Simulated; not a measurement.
C4H9ClGeO, SMILES `CC(C)(C)[O][Ge][Cl]`. Total charge 0; spin multiplicity 1.

| atom | x (Å) | y (Å) | z (Å) |
| --- | --- | --- | --- |
| C1 | 0.561 | 1.259 | -0.316 |
| C2 | 0.133 | -0.119 | 0.165 |
| C3 | -1.381 | -0.260 | 0.160 |
| C4 | 0.690 | -0.397 | 1.551 |
| O5 | 0.708 | -1.120 | -0.688 |
| Ge6 | 0.717 | -1.654 | -2.359 |
| Cl7 | -0.648 | -0.238 | -3.409 |
| H8 | 1.651 | 1.327 | -0.341 |
| H9 | 0.187 | 2.028 | 0.364 |
| H10 | 0.171 | 1.464 | -1.313 |
| H11 | -1.828 | 0.450 | 0.858 |
| H12 | -1.665 | -1.269 | 0.469 |
| H13 | -1.788 | -0.068 | -0.834 |
| H14 | 1.780 | -0.329 | 1.543 |
| H15 | 0.410 | -1.400 | 1.878 |
| H16 | 0.302 | 0.325 | 2.273 |

**Question.** List the harmonic frequencies (cm⁻¹, unscaled) at PBE0-D4/def2-TZVP. (An estimate is asked.)

**Answer.** The calculation gave: 61, 104, 113, 186, 214, 272, 275, 301, 346, 360, 369, 467, 471, 591, 812, 927, 927, 958, 1005, 1049, 1051, 1209, 1272, 1275, 1390, 1390, 1415, 1462, 1476, 1478, 1491, 1492, 1511, 3052, 3053, 3060, 3129, 3129, 3138, 3138, 3148, 3151.

**Question.** Is this a minimum?

**Answer.** Yes, all 42 modes are real.

**Question.** Give the ideal-gas thermochemistry at 298.15 K and 1 bar (rigid rotor, harmonic oscillator; point group Cs, symmetry number 1).

**Answer.** Zero-point energy 333.3 kJ/mol; H(298) − E = 361.1 kJ/mol; entropy 407.2 J/(mol·K), of which translation 173.7, rotation 123.8, vibration 109.7; G(298) − E = 239.7 kJ/mol. Modes under 100 cm⁻¹ are hindered rotations or soft bends, so the harmonic entropy is rough.

Wall times of runs on this molecule (16 atoms): PBE0-D4/def2-TZVP relaxation, 13 s; PBE0-D4/def2-TZVP vibrational analysis, 2.3 min. They ran on one NVIDIA H100 GPU, with 4 threads of AMD EPYC 7R13. The hosts and some GPUs were shared with other jobs. The program was a development build.
